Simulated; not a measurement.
Results of a calculation; reference values are marked as such.
All-electron atom: Tl11+ in [Xe] 4f14 5d(3/2: 2, 5/2: 0). Level of theory: Dirac Kohn-Sham, relativistic LDA (MacDonald-Vosko exchange, VWN5 correlation), spin-unpolarised, spherical densities, finite nucleus; Fermi nuclear charge, rms radius 5.4759 fm (a radial shooting solver on a logarithmic mesh with Libxc functionals).

Radial electron density D(r) = 4 pi r^2 rho(r):

```
   r/bohr * D(r) (the largest magnitude, 151, reaches the edge; | marks zero)
 0.001417 |      *
  0.00186 |         *
 0.002442 |             *
  0.00323 |                   *
  0.00424 |                         *
 0.005566 |                                *
 0.007364 |                                      *
 0.009666 |                                         *
  0.01269 |                                         *
  0.01665 |                                       *
  0.02204 |                                     *
  0.02892 |                                        *
  0.03796 |                                                 *
  0.05023 |                                                      *
  0.06593 |                                                 *
  0.08654 |                                          *
   0.1136 |                                               *
   0.1503 |                                                  *
   0.1973 |                                     *
    0.259 |                            *
   0.3426 |                                 *
   0.4497 |                           *
   0.5903 |              *
   0.7748 |        *
    1.025 |    *
    1.346 | *
    1.766 *
    2.337 *
    3.068 *
```

D(r) has 4 maxima, at r = 0.0111, 0.0502, 0.140, 0.359 bohr, and minima at 0.0217, 0.0901, 0.257 bohr, inside which lie 2.03, 11.07, 30.15 electrons.

Timing: the calculation behind this took 0.21 s (wall time) on one thread (processor not recorded).
